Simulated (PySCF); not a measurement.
# Vertical ionisation from total energies

System: trimethylstibine, Sb(CH$_{3}$)$_{3}$, singlet, at a GFN2-xTB geometry (core potentials on Sb). Level: DF-PBE0/def2-SVP (PySCF). Sums are taken with unrounded values, so a last digit can differ.

Total energies at one geometry, open shells unrestricted:

```
state                          E (Eh)
-------------------------  ----------
charge +0, multiplicity 1  -359.73873
charge +1, multiplicity 2  -359.42904
charge +0, multiplicity 3  -359.56094
```

The neutral's highest filled level lies at -6.41 eV.

Question: Work out the vertical ionisation energy, the singlet-triplet gap and compare with the orbital energy.

Answer: IP = E(+1) - E(0) = 0.30968 Eh × 27.2114 eV/Eh = 8.43 eV. The triplet lies 0.17779 Eh = 4.84 eV above the singlet. The orbital estimate -ε(HOMO) = 6.41 eV lies 2.01 eV below this method's own energy difference; for the exact functional the two agree, and approximate functionals with little or no exact exchange put the level too high. All are values of this method in this basis, for the states on which the SCF converged; none is measured.
